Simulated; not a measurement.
Molecule: K₂, charge 0, multiplicity 1. SMILES: [K][K]

Atoms: K1, K2. Bonds: K1-K2.

Optimised bond lengths (Å) and angles (degrees) at several levels: PBE/def2-TZVP with the program; wB97X-V/def2-TZVP with the program; MP2/def2-TZVP with the program. All three are spin-restricted; the Hartree–Fock reference of MP2 is unstable towards spin symmetry breaking. MP2 correlates only the two valence electrons (18 orbitals frozen, K 3s and 3p included), so it lacks the core–valence correlation that shortens this bond.

| coordinate | PBE/def2-TZVP | wB97X-V/def2-TZVP | MP2/def2-TZVP |
|---|---|---|---|
| K1-K2 | 4.000 | 3.983 | 4.181 |
